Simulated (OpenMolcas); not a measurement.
Ni3+ (d7) in a complex was computed by CASSCF with the d shell active (OpenMolcas, ANO-RCC-VTZP on the metal). Its lowest spin-free states, and all those of the highest spin:

```json
{"2S+1": "4", "Degeneracy": "2", "E (cm-1)": "0.0"}
{"2S+1": "4", "Degeneracy": "1", "E (cm-1)": "3779"}
{"2S+1": "4", "Degeneracy": "2", "E (cm-1)": "4427"}
{"2S+1": "4", "Degeneracy": "2", "E (cm-1)": "8676"}
{"2S+1": "2", "Degeneracy": "2", "E (cm-1)": "12570"}
{"2S+1": "2", "Degeneracy": "2", "E (cm-1)": "16193"}
{"2S+1": "2", "Degeneracy": "2", "E (cm-1)": "17482"}
{"2S+1": "4", "Degeneracy": "1", "E (cm-1)": "18618"}
{"2S+1": "2", "Degeneracy": "2", "E (cm-1)": "20645"}
{"2S+1": "2", "Degeneracy": "1", "E (cm-1)": "22380"}
{"2S+1": "2", "Degeneracy": "1", "E (cm-1)": "23042"}
{"2S+1": "2", "Degeneracy": "2", "E (cm-1)": "25392"}
{"2S+1": "4", "Degeneracy": "2", "E (cm-1)": "29494"}
```

Task: Is the site octahedral, tetrahedral or cube-like, axial, or of lower symmetry?

Result: The states with 2S+1 = 4 have orbital degeneracies 2, 1, 2, 2, 1, 2. There are pairs but no triples, so the site is axial: not cubic, but with a proper or improper axis of order three or more. The run had Ni3+ with 2 ligands (cyanide (C-bound)) in linear coordination (D∞h) at 1.68 Å. Ligand basis ANO-RCC-VDZP.

Without dynamic correlation the repulsion within the d shell is too large (B by tens of per cent), so at a given field states of lower spin stand too high. This shell can be high or low spin here, a state of another spin lies low, and with metal d orbitals alone active their balance is uncertain, so the ground spin may be wrong. The least metal-like active orbital is 75 % on the metal (Löwdin) and no ligand orbital is active, so the numbers are rough. Ligand-to-metal charge-transfer states are missing. With cyanide B can be far above the real value. With no ligand orbital active B as a rule stays too high, so bands that hang on it stand too high and its fall with covalency is understated. No π* orbital is active, which lowers the field, and the bond length is a model value, so 10Dq can be off either way by tens of per cent, and charge-transfer states below the high d-d states are missing. No measured value stands beside these numbers; the geometry was imposed, not optimised, and the real ion may take another.

Run time: the OpenMolcas run behind this (5 atoms in its input) took 20 s (wall time) on one thread of Arm Neoverse V2. The command was `OMP_NUM_THREADS=1 MOLCAS_MEM=2457 MOLCAS_PROJECT=a pymolcas a.inp > a.log`. The host was shared, so the time is rough.
